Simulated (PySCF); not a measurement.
# Electron correlation in Sn (tin, neutral)

[Kr] 4d10 5s2 5p1 6s1, high-spin 3P determinant (an excited configuration). All numbers are calculated (PySCF 2.14, no relativity, point nucleus, in dyall-av2z). Frozen: [Kr] 4d10; 4 electrons correlated; the 62 highest virtual orbitals of each spin left out.

```csv
level,correlation energy (mhartree)
CCSD,-52.20
(T),-1.18
CCSD(T),-53.38
```

Diagnostics: T1 = 0.015, D1 = 0.0369, largest double amplitude 0.096.

Problem. Is a single reference adequate?

Solution. Mostly. T1 lies below 0.03, but a double amplitude of this size points to a near-degeneracy that CCSD handles and MP2 describes poorly.
